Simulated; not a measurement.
Cost and result up the ladder for Be porphine (C20H12BeN4) (37 atoms). Charge 0, multiplicity 1. Geometry: PBE-D4/def2-SVP.

| atom | x (Å) | y (Å) | z (Å) |
| --- | --- | --- | --- |
| C1 | 0.4470 | 3.5938 | -2.2305 |
| C2 | 1.7641 | 3.2391 | -2.1181 |
| C3 | 1.7866 | 2.0067 | -1.3675 |
| C4 | 2.9627 | 1.3399 | -1.0556 |
| C5 | 2.9921 | 0.1541 | -0.3357 |
| C6 | 4.2197 | -0.5342 | -0.0157 |
| C7 | 3.8591 | -1.6481 | 0.6930 |
| C8 | 2.4194 | -1.6153 | 0.7903 |
| C9 | 1.6896 | -2.5945 | 1.4488 |
| C10 | 0.3057 | -2.5694 | 1.5473 |
| C11 | -0.4467 | -3.5916 | 2.2344 |
| C12 | -1.7636 | -3.2356 | 2.1245 |
| C13 | -1.7863 | -2.0039 | 1.3725 |
| C14 | -2.9624 | -1.3379 | 1.0591 |
| C15 | -2.9921 | -0.1547 | 0.3349 |
| C16 | -4.2198 | 0.5317 | 0.0116 |
| C17 | -3.8596 | 1.6441 | -0.6997 |
| C18 | -2.4198 | 1.6126 | -0.7949 |
| C19 | -1.6898 | 2.5929 | -1.4517 |
| C20 | -0.3057 | 2.5702 | -1.5459 |
| N21 | 0.5135 | 1.5873 | -1.0101 |
| N22 | -1.8767 | 0.5055 | -0.1595 |
| N23 | -0.5135 | -1.5859 | 1.0127 |
| N24 | 1.8767 | -0.5065 | 0.1577 |
| H25 | 0.0038 | 4.4648 | -2.7278 |
| H26 | 2.6548 | 3.7509 | -2.5017 |
| H27 | 3.9146 | 1.7706 | -1.3948 |
| H28 | 5.2198 | -0.1912 | -0.3063 |
| H29 | 4.4943 | -2.4333 | 1.1202 |
| H30 | 2.2327 | -3.4283 | 1.9142 |
| H31 | -0.0035 | -4.4630 | 2.7311 |
| H32 | -2.6542 | -3.7464 | 2.5098 |
| H33 | -3.9144 | -1.7674 | 1.3997 |
| H34 | -5.2200 | 0.1886 | 0.3021 |
| H35 | -4.4950 | 2.4277 | -1.1296 |
| H36 | -2.2329 | 3.4260 | -1.9185 |
| Be37 | -0.0003 | 0.0007 | -0.0002 |

The program on 2 threads of AMD EPYC 7R13 on a shared host and a share (18 GiB) of an NVIDIA H100 80GB HBM3. Times are rough, and most runs start from the orbitals of an earlier one. r2SCAN0-D4/def2-TZVP serves as the yardstick here, not as an exact answer. Differences are given only for rows in sets of like size (and for xTB, whose basis is part of the method), since another set adds its own error. Binding counts from free atoms at the same level (C triplet, N quartet, H doublet, Be singlet; other spins of the atoms weren't run), without zero-point energy or a counterpoise term.

Correlated methods freeze 24 core orbitals. The rows differ in basis, and correlated rows in double-zeta sets carry the largest basis error. Single mean-field runs in def2-SVP, def2-TZVP are fitted with def2-universal-jkfit.

Run but left out: HF/STO-3G (restricted singlet, unstable in another Hartree–Fock run and untested here).

Correlated methods converge slowly with the basis, most of all in double-zeta sets.

```json
{"level": "PBE-D4/def2-SVP", "functions": "405", "wall time": "3.4 s", "binding energy per atom (eV)": "5.79", "difference from r2SCAN0-D4/def2-TZVP (eV)": "–", "remarks": "–"}
{"level": "PBE0-D4/def2-SVP", "functions": "405", "wall time": "4.2 s", "binding energy per atom (eV)": "5.62", "difference from r2SCAN0-D4/def2-TZVP (eV)": "–", "remarks": "–"}
{"level": "r2SCAN-D4/def2-TZVP", "functions": "835", "wall time": "5.5 s", "binding energy per atom (eV)": "5.46", "difference from r2SCAN0-D4/def2-TZVP (eV)": "0.12", "remarks": "–"}
{"level": "PBE-D4/def2-TZVP (with forces)", "functions": "835", "wall time": "6 s", "binding energy per atom (eV)": "5.68", "difference from r2SCAN0-D4/def2-TZVP (eV)": "0.35", "remarks": "–"}
{"level": "r2SCANh-D4/def2-TZVP", "functions": "835", "wall time": "6 s", "binding energy per atom (eV)": "5.41", "difference from r2SCAN0-D4/def2-TZVP (eV)": "0.07", "remarks": "–"}
{"level": "r2SCAN0-D4/def2-TZVP", "functions": "835", "wall time": "6 s", "binding energy per atom (eV)": "5.33", "difference from r2SCAN0-D4/def2-TZVP (eV)": "0.00", "remarks": "–"}
{"level": "PBE0-D4/def2-TZVP (with forces)", "functions": "835", "wall time": "7.5 s", "binding energy per atom (eV)": "5.52", "difference from r2SCAN0-D4/def2-TZVP (eV)": "0.19", "remarks": "–"}
{"level": "MP2/def2-SVP", "functions": "405", "wall time": "8 s", "binding energy per atom (eV)": "5.37", "difference from r2SCAN0-D4/def2-TZVP (eV)": "–", "remarks": "restricted SCF unstable"}
{"level": "B97M-V/def2-TZVP", "functions": "835", "wall time": "8.5 s", "binding energy per atom (eV)": "5.42", "difference from r2SCAN0-D4/def2-TZVP (eV)": "0.09", "remarks": "–"}
```
